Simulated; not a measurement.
CH4FInO2 (`C[O][In]([OH])[F]`). Charge 0, multiplicity 1. In takes the def2 core potential.

```json
{"atom": "C1", "x (Å)": "-0.237", "y (Å)": "-1.162", "z (Å)": "1.257"}
{"atom": "O2", "x (Å)": "-0.216", "y (Å)": "0.246", "z (Å)": "1.159"}
{"atom": "In3", "x (Å)": "0.101", "y (Å)": "1.158", "z (Å)": "-0.543"}
{"atom": "O4", "x (Å)": "0.439", "y (Å)": "0.324", "z (Å)": "-2.292"}
{"atom": "F5", "x (Å)": "0.090", "y (Å)": "3.100", "z (Å)": "-0.532"}
{"atom": "H6", "x (Å)": "-1.044", "y (Å)": "-1.615", "z (Å)": "0.669"}
{"atom": "H7", "x (Å)": "0.709", "y (Å)": "-1.624", "z (Å)": "0.949"}
{"atom": "H8", "x (Å)": "-0.406", "y (Å)": "-1.415", "z (Å)": "2.308"}
{"atom": "H9", "x (Å)": "0.566", "y (Å)": "0.989", "z (Å)": "-2.975"}
```

Task: List the harmonic frequencies (cm⁻¹, unscaled) at PBE0-D4/def2-TZVP. (An estimate is asked.)

Result: the program gave: 46, 73, 91, 118, 155, 226, 311, 549, 599, 620, 850, 1105, 1172, 1188, 1478, 1491, 1494, 3002, 3061, 3090, 3874.

Task: Is this a minimum?

Result: Yes, all 21 modes are real.

Task: Give the ideal-gas thermochemistry at 298.15 K and 1 bar (rigid rotor, harmonic oscillator; point group Cs, symmetry number 1).

Result: Zero-point energy 147.1 kJ/mol; H(298) − E = 170.9 kJ/mol; entropy 386.5 J/(mol·K), of which translation 173.7, rotation 114.6, vibration 98.2; G(298) − E = 55.7 kJ/mol. Modes under 100 cm⁻¹ are hindered rotations or soft bends, so the harmonic entropy is rough.

Wall times of runs on this molecule (9 atoms): PBE0-D4/def2-TZVP relaxation, 34 s; PBE0-D4/def2-TZVP vibrational analysis, 2.3 min. They ran on 4 threads of Arm Neoverse V1. The hosts were shared with other jobs. The program was a development build.
